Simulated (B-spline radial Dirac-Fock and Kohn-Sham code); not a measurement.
Ionisation of each subshell: At

System: atomic astatine in the configuration 1s2 2s2 2p6 3s2 3p6 3d10 4s2 4p6 4d10 4f14 5s2 5p6 5d10 6s2 6p5; nuclear rms radius 5.5391 fm (A = 210).

Level of theory: Dirac-Fock (average of configuration) total-energy differences with a finite nucleus, the Breit interaction including its frequency dependence, and self-energy and vacuum-polarisation corrections; a B-spline atomic structure program. Correlation and solid-state effects are left out. Energies are counted from the vacuum level. Subshells whose hole state is unreliable or did not converge are left out.

All terms are in eV, carry their sign (relaxation lowers the binding energy) and add up to the binding energy; ⟨r⟩ is the mean radius of the orbital in the initial state.

```csv
subshell,−ε (Koopmans),relaxation,Breit,self-energy,vacuum polarisation,binding energy,⟨r⟩ (bohr)
K,96384.3,-99.06,-365.05,-249.51,55.87,95726.6,0.015
L1,17628.8,-59.77,-43.38,-38.73,8.25,17495.2,0.064
L2,16922.6,-65.06,-71.80,-2.01,0.69,16784.4,0.052
L3,14318.9,-60.33,-40.53,-3.34,-0.27,14214.4,0.061
M1,4376.4,-33.96,-8.19,-9.04,1.90,4327.2,0.165
M2,4058.4,-35.34,-14.01,-0.67,0.17,4008.6,0.156
M3,3464.4,-32.74,-7.29,-0.85,-0.08,3423.5,0.173
M4,2952.5,-36.13,-6.09,0.63,-0.09,2910.8,0.150
M5,2828.6,-35.24,-3.92,0.30,-0.08,2789.7,0.155
N1,1072.1,-15.44,-1.70,-2.31,0.49,1053.1,0.363
N2,931.6,-15.49,-3.04,-0.12,0.04,913.0,0.363
N3,781.3,-14.05,-1.32,-0.16,-0.03,765.8,0.397
N4,553.5,-14.11,-0.85,0.19,-0.03,538.7,0.399
N5,525.2,-13.67,-0.35,0.11,-0.03,511.3,0.410
N6,226.8,-13.96,0.18,0.15,-0.02,213.2,0.414
N7,220.1,-13.72,0.38,0.13,-0.02,206.9,0.419
O1,212.7,-5.69,-0.27,-0.48,0.10,206.4,0.796
O2,160.4,-5.38,-0.49,0.00,0.00,154.5,0.843
O4,52.10,-3.94,-0.01,0.05,-0.01,48.19,1.099
O5,47.92,-3.75,0.06,0.04,-0.01,44.25,1.135
P1,25.53,-1.01,-0.02,-0.07,0.02,24.44,2.013
"P2,3",10.49,-0.64,-0.01,0.01,0.00,9.84,2.743
```

For the deepest level, K (1s), the Breit terms make up -0.381 % of the binding energy, QED -0.202 % and orbital relaxation -0.103 %.

Going to the tabulated ground configuration of the next ion removes an electron from P2,3 (6p), computed at 9.84 eV. NIST lists 9.31751 eV as the ionisation energy of this species (measured), -0.52 eV from the computed value. Where a p, d or f shell is open in either ion the computed value averages over both j values and all terms, while the table refers to the lowest levels; that difference holds spin-orbit splitting (largest in heavy or highly charged ions), term energies where several electrons share open shells, and correlation, and it can reach 10 % or more.
